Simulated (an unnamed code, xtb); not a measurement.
One start relaxed at several levels (xtb for GFN2-xTB, else the unnamed code in def2-TZVP with def2 ECPs; the unnamed code runs restricted): WF2Cl4, start shape: octahedral, trans Cl/Cl, Cl/Cl, F/F.

```xyz
7

W      0.0000     0.0000     0.0000
F      0.6558     1.3902     1.4633
F     -0.6558    -1.3902    -1.4633
Cl    -0.1350     1.8822    -1.7276
Cl    -2.4294     0.4408     0.6701
Cl     0.1350    -1.8822     1.7276
Cl     2.4294    -0.4408    -0.6701
```
Charge 0, spin multiplicity 1.

Bonds are judged by distance (1.2 times the sum of covalent radii, 1.32 for bridging hydrogen, 1.5 where pieces are held stiffly; atoms across a flat four-ring of two O, N, S or halogen bridges, and doubly bridged s-block atoms, are not joined).

```json
[
 {"level": "GFN2-xTB", "first stationary point": "minimum", "lowering from it (kcal/mol)": "0.0", "final structure": "same bonds, octahedral, trans Cl/Cl, Cl/Cl, F/F", "point group": "D4h", "Cl–W bonds (Å)": "2.283", "F–W bonds (Å)": "1.829", "lowest mode (cm⁻¹)": "62", "rough cost (core-s, shared machine)": "-"},
 {"level": "PBE", "first stationary point": "minimum", "lowering from it (kcal/mol)": "0.0", "final structure": "same bonds, octahedral, trans Cl/Cl, Cl/Cl, F/F", "point group": "D4h", "Cl–W bonds (Å)": "2.305", "F–W bonds (Å)": "1.868", "lowest mode (cm⁻¹)": "80", "rough cost (core-s, shared machine)": "200"},
 {"level": "PBE0", "first stationary point": "minimum", "lowering from it (kcal/mol)": "0.0", "final structure": "same bonds, octahedral, trans Cl/Cl, Cl/Cl, F/F", "point group": "D4h", "Cl–W bonds (Å)": "2.283", "F–W bonds (Å)": "1.843", "lowest mode (cm⁻¹)": "81", "rough cost (core-s, shared machine)": "400"}
]
```

Spin–orbit coupling is left out, which matters for heavy atoms.
